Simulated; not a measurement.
Species: the curium ion Cm4+. Configuration: [Rn] 5f6 (the NIST ground configuration).

All-electron calculation, Dirac Kohn-Sham, Slater X-alpha with alpha = 0.667, spin-unpolarised, spherical densities, finite nucleus; open shells fill j = l - 1/2 first; Fermi nuclear charge, rms radius 5.8153 fm. Program: a radial shooting solver on a logarithmic mesh with Libxc functionals.

Energy parts (eV):
part                   energy
total              -852028.31
kinetic            1067280.68
electron-nucleus  -2217923.83
Hartree             311985.57
exchange            -13370.72

Orbitals (lengths in bohr, moments of r in powers of bohr):
1s1/2: occ. 2; eigenvalue (eV) -128306.4; <r^2> 0.0002322
2s1/2: occ. 2; eigenvalue (eV) -24394.50; <r^2> 0.003394
2p1/2: occ. 2; eigenvalue (eV) -23596.29; <r^2> 0.002311
2p3/2: occ. 4; eigenvalue (eV) -18862.30; <r^2> 0.003470
3s1/2: occ. 2; eigenvalue (eV) -6273.015; <r^2> 0.02199
3p1/2: occ. 2; eigenvalue (eV) -5901.041; <r^2> 0.01963
3p3/2: occ. 4; eigenvalue (eV) -4798.317; <r^2> 0.02570
3d3/2: occ. 4; eigenvalue (eV) -4203.814; <r^2> 0.01917
3d5/2: occ. 6; eigenvalue (eV) -3985.427; <r^2> 0.02077
4s1/2: occ. 2; eigenvalue (eV) -1667.771; <r^2> 0.1010
4p1/2: occ. 2; eigenvalue (eV) -1496.523; <r^2> 0.1001
4p3/2: occ. 4; eigenvalue (eV) -1202.588; <r^2> 0.1267
4d3/2: occ. 4; eigenvalue (eV) -928.8057; <r^2> 0.1246
4d5/2: occ. 6; eigenvalue (eV) -875.5262; <r^2> 0.1329
4f5/2: occ. 6; eigenvalue (eV) -514.6907; <r^2> 0.1233
4f7/2: occ. 8; eigenvalue (eV) -500.3020; <r^2> 0.1272
5s1/2: occ. 2; eigenvalue (eV) -410.1027; <r^2> 0.4213
5p1/2: occ. 2; eigenvalue (eV) -340.9816; <r^2> 0.4522
5p3/2: occ. 4; eigenvalue (eV) -267.2233; <r^2> 0.5728
5d3/2: occ. 4; eigenvalue (eV) -165.3156; <r^2> 0.7048
5d5/2: occ. 6; eigenvalue (eV) -154.2683; <r^2> 0.7548
6s1/2: occ. 2; eigenvalue (eV) -92.6474; <r^2> 1.965
6p1/2: occ. 2; eigenvalue (eV) -71.5287; <r^2> 2.384
6p3/2: occ. 4; eigenvalue (eV) -58.4958; <r^2> 3.121
5f5/2: occ. 6; eigenvalue (eV) -44.7952; <r^2> 1.563
5f7/2: occ. 0; eigenvalue (eV) -43.2800; <r^2> 1.638

The highest occupied level is 5f5/2 at -44.795 eV. For comparison, the ionisation energy in NIST's Atomic Spectra Database is 51 eV (theoretical). In exact Kohn-Sham theory the highest level is minus the ionisation energy, but local and semilocal functionals leave it too shallow, through self-interaction and a potential that decays too fast; potentials with the right tail come closer.

Beside tabulated values, note that spin-unpolarised runs miss the spin-polarisation part of the exchange energy of open shells.

Cost: the run behind this took 0.2 s of wall time on one thread (processor not recorded).
